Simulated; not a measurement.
Valence configurations of No I (all share [Rn]). Calculated with a radial shooting solver on a logarithmic mesh with Libxc functionals: scalar-relativistic Kohn-Sham, PBE, spin-unpolarised, spherical densities, point nucleus. Energies are relative to 5f14 7s2; eigenvalues in eV.

valence           E (eV)    e(5f)   e(6d)   e(7p)   e(7s)
5f14 7s2           0.000   -5.779       -       -  -4.128
5f14 7s1.5 7p0.5   1.716   -6.863       -  -1.252  -4.799
5f14 7s1 7p1       3.537   -7.859       -  -1.643  -5.381
5f14 6d1 7s1       3.866   -6.226  -0.649       -  -4.522
5f14 7p2           7.446   -9.688       -  -2.300       -
5f13 7p3          18.202  -17.222       -  -3.131       -
5f14 6d2           7.730   -6.492  -0.920       -       -
5f12 6d3 7s1      22.707  -15.133  -1.990       -  -5.387
5f13 6d1 7s2       7.697  -11.057  -1.399       -  -5.082
5f13 7s2 7p1       8.413  -13.724       -  -1.906  -6.470

NIST lists [Rn] 5f14 7s2 as the ground configuration; this level of theory agrees among the configurations tried. The energies are those of spherical spin-averaged densities, not of single terms.

Time and hardware: 10 timed runs behind this took 0.16 to 0.2 s of wall time each (median 0.18 s), on one thread (processor not recorded).
